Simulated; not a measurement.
Po4+, 80 electrons, occupied as [Xe] 4f14 5d9 6s2 6p1 (not the ground configuration).

Method: scalar-relativistic Kohn-Sham, MS2 meta-GGA, spin-polarised, spherical densities, finite nucleus; open shells are filled with parallel spins first (spin-orbit coupling, left out, can overturn this in heavy ions); meta-GGA in the generalised Kohn-Sham scheme; Fermi nuclear charge, rms radius 5.5628 fm; computed with a radial shooting solver on a logarithmic mesh with Libxc functionals.

Energy parts (hartree):
part                       energy
total                 -22180.4536
kinetic                25231.9937
electron-nucleus      -55357.2075
Hartree                 8344.4541
exchange-correlation    -399.6939

Orbitals (lengths in bohr, moments of r in powers of bohr; r(90%) holds 90 % of the orbital's charge):
orbital,occ.,eigenvalue (hartree),r(90%),<r>,<1/r>
1s up,1,-3429.453,0.0285,0.01553,105.2
1s down,1,-3429.452,0.0285,0.01553,105.2
2s up,1,-620.8578,0.102,0.06535,24.74
2s down,1,-620.8542,0.102,0.06535,24.74
2p up,3,-529.7738,0.0974,0.05967,21.54
2p down,3,-529.7698,0.0974,0.05967,21.54
3s up,1,-152.2319,0.247,0.1686,9.168
3s down,1,-152.2309,0.247,0.1686,9.169
3p up,3,-126.2296,0.256,0.1710,8.243
3p down,3,-126.2276,0.256,0.1710,8.243
3d up,5,-100.5137,0.240,0.1552,7.716
3d down,5,-100.5095,0.240,0.1552,7.716
4s up,1,-36.89607,0.529,0.3698,3.956
4s down,1,-36.88936,0.529,0.3698,3.955
4p up,3,-28.35889,0.571,0.3949,3.547
4p down,3,-28.35302,0.571,0.3949,3.547
4d up,5,-18.70809,0.615,0.4140,3.194
4d down,5,-18.70138,0.615,0.4140,3.194
4f up,7,-8.14702,0.676,0.4288,2.815
4f down,7,-8.13919,0.675,0.4285,2.816
5s up,1,-8.09410,1.15,0.8088,1.688
5s down,1,-8.05802,1.15,0.8080,1.690
5p up,3,-5.66904,1.31,0.9151,1.458
5p down,3,-5.62923,1.31,0.9144,1.460
5d up,5,-2.92186,1.68,1.137,1.149
5d down,4,-2.88053,1.68,1.135,1.150
6s up,1,-2.09754,2.62,1.852,0.6966
6s down,1,-2.05120,2.62,1.849,0.6987
6p up,1,-1.54239,3.13,2.204,0.5768
6p down,0,-1.49340,3.14,2.208,0.5765

The highest occupied level is 6p up at -41.970 eV. Spin moment in Bohr magnetons: 2. Summed over all electrons, <r^2> = 40.38 bohr^2, which gives a Langevin (diamagnetic) susceptibility term of -32 x 10^-6 cm^3/mol. The spin density at the nucleus is -13.72 e/bohr^3 (1s -0.60, 2s -2.20, 3s 0.40, 4s 4.19, 5s -10.58, 6s -4.94).

Run on one thread of a shared host, so times are rough (Arm Neoverse N1): 0.34 s of CPU time, 0.34 s wall, 12 iterations on 2228 mesh points.
